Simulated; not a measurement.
Cost and result for the atomization energy of CH4ClO2Si (`[CH2][Si](O)(O)Cl`) radical (9 atoms, 8 bonds).

Z-matrix (Å, degrees):
```
Si
O 1 1.625
O 1 1.634 2 107.9
C 1 1.822 2 109.1 3 -123.8
Cl 1 2.066 2 110.4 3 117.5
H 2 0.959 1 117.7 3 -50.6
H 3 0.958 1 117.6 2 154.9
H 4 1.085 1 121.8 2 93.0
H 4 1.084 1 122.6 2 -86.6
```

Total charge 0; spin multiplicity 2. The structure was optimised at the PBE0-D4/def2-TZVP level. It is one conformer, not always the lowest. Program: an electronic-structure code. Hardware: A = 2 threads of an AMD EPYC 7R13 on a shared host; B = 2 threads of an AMD EPYC 7R13 on a shared host and a share of an NVIDIA H100 80 GB. Times are those of one run each, without the atoms' runs, and a repeat can differ threefold. Electronic energies, without spin–orbit coupling; frozen cores. CCSD(T)/CBS adds CCSD(T) − MP2 in def2-TZVPP to the MP2 limit, and its time is that of the two runs behind it. T1 = 0.011; ⟨S²⟩ of the reference is 0.76. B3LYP takes the VWN-RPA correlation (the form of Gaussian; ORCA's B3LYP/G).

CCSD(T)/CBS is a level of theory with its own doubt, some kJ/mol a heavy atom from the limit and from the frozen cores, so smaller differences don't rank the functionals.

```tsv
level	functions	wall time
MP2/def2-QZVPP [B]	431	3.1 s
PBE-D4/def2-TZVPP (with forces) [A]	233	4.5 s
PBE0-D4/def2-TZVPP [A]	233	7 s
CCSD(T)/def2-TZVPP [B]	233	8 s
B3LYP-D4/def2-TZVPP (with forces) [A]	233	8.5 s
r2SCAN-D4/def2-TZVPP (with forces) [A]	233	9 s
B2PLYP/def2-TZVPP [A]	233	9.5 s
CCSD(T)/CBS(def2)	–	11 s
ωB97X-V/def2-TZVPP [A]	233	16 s
ωB97M-V/def2-TZVPP (with forces) [A]	233	20 s
```

Task: What atomization energy does each give, and how far from CCSD(T)/CBS? (An estimate is asked.)

Result: Computed: 
| level | atomization (kcal/mol) | difference from CCSD(T)/CBS | per bond |
| --- | --- | --- | --- |
| MP2/def2-QZVPP [B] | 840.8 | 12.7 | 1.6 |
| PBE-D4/def2-TZVPP (with forces) [A] | 837.2 | 9.1 | 1.1 |
| PBE0-D4/def2-TZVPP [A] | 821.5 | -6.6 | -0.8 |
| CCSD(T)/def2-TZVPP [B] | 802.0 | -26.1 | -3.3 |
| B3LYP-D4/def2-TZVPP (with forces) [A] | 819.8 | -8.3 | -1.0 |
| r2SCAN-D4/def2-TZVPP (with forces) [A] | 831.6 | 3.5 | 0.4 |
| B2PLYP/def2-TZVPP [A] | 814.1 | -14.0 | -1.8 |
| CCSD(T)/CBS(def2) | 828.1 | 0.0 | 0.0 |
| ωB97X-V/def2-TZVPP [A] | 826.0 | -2.1 | -0.3 |
| ωB97M-V/def2-TZVPP (with forces) [A] | 828.2 | 0.1 | 0.0 |

In def2-TZVPP, CCSD(T) changes the Hartree–Fock value by +201.5 kcal/mol (the triples alone add +12.4 kcal/mol) and MP2 changes it by +224.6 kcal/mol; breaking electron pairs costs correlation energy, which Hartree–Fock lacks. From PBE to PBE0 (25 % exact exchange), in def2-TZVPP and without D4, the atomization energy moves by −14.9 kcal/mol: exact exchange takes away binding that semilocal exchange gives to molecules. The D4 term adds +8.4 kcal/mol with B3LYP and +4.3 kcal/mol with PBE0; it sums over pairs of atoms, weighted by their polarisabilities, and B3LYP, whose exchange is more repulsive, gets the larger term.
